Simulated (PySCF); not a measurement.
Does the structure fit the spectrum?

A compound C₅H₇NO₂Si gives the data below (simulated from a calculation) and was assigned the structure `N#C[C@@H]1CO[SiH2]C(=O)C1`.

$^{13}$C{$^{1}$H} NMR (computed): δ 204.4 (C), 124.4 (C), 74.6 (CH2), 49.3 (CH), 36.4 (CH2).

$^{1}$H NMR (500 MHz, computed): δ 5.36 (m, 1H), 5.11 (m, 1H), 4.78 (m, 1H), 4.39 (m, 1H), 3.95 (m, 1H), 3.06 (m, 1H), 2.10 (m, 1H).

[PySCF 2.14: geometry: GFN2-xTB; GIAO PBE0/pcSseg-1 shieldings; no relativistic terms; one conformer; no solvent]

Referencing at the same level of theory: TMS for $^{1}$H and $^{13}$C.

Question: Compare with the shifts computed for the proposed structure, pairing carbons in order of shift.

Answer: Structure with atom numbers: `[N:1]#[C:2][C@@H:3]1[CH2:4][O:5][SiH2:6][C:7](=[O:8])[CH2:9]1`. Hydrogens are named by the atom that carries them.

```
atom  computed for proposal  given list  difference
  C7                  243.9       204.4       +39.5
  C2                  122.2       124.4        -2.2
  C4                   69.7        74.6        -4.9
  C9                   59.2        49.3        +9.9
  C3                   30.9        36.4        -5.5
```

The rms difference is 18.6 ppm and the largest +39.5 ppm at C7 (carbonyl carbon). The carbon types in order of shift don't match either: C, C, CH2, CH2, CH for the proposal against C, C, CH2, CH, CH2 in the data. The proposal doesn't fit.

Question: Which isomer fits?

Answer: SMILES N#C[C@@H]1CO[SiH2]CC1=O.

1. Carbon types of the structure: 2 × C, 1 × CH, 2 × CH2, leaving 2 H on heteroatoms.
2. δC 204.4: ketone carbonyl carbon; the double bond to the heteroatom, with no lone-pair donor beside it, deshields it most.
3. δC 124.4: nitrile carbon; this is the usual window of a C≡N carbon, which has no attached hydrogen.
4. δC 74.6: sp3 CH2 bonded to O; deshielded by the electronegative neighbour.
5. δC 49.3: sp3 CH α to a carbonyl; α to the electron-withdrawing carbonyl group.

Other isomers checked: N#C[C@H]1C[Si@H](C(=O)O)C1 (rms 30.1 ppm); [H]/N=C(/CC#C[SiH3])C(=O)O (rms 33.2 ppm).

The data come from this structure; uniqueness wasn't tested.

Shifts are as computed. Against solution values, carbons near 30 ppm lie about +3 ppm off and those near 130 ppm about +5 ppm. Of 1211 compounds with measured shifts, 218 miss one by over three times the rms of a fit or turn the order of signals round; such compounds aren't used in these exercises. Multiplicities follow the n + 1 count of equivalent neighbours, as no J values were calculated; m marks all less simple cases, F and P coupling included.

Run times: 4 timed runs behind this (PBE0/pcSseg-1 NMR shielding; inputs of 16 atoms) took 38 s to 2 min of wall time each, on one thread of various Arm Neoverse and Intel Xeon processors. The hosts were shared, so the times are rough.
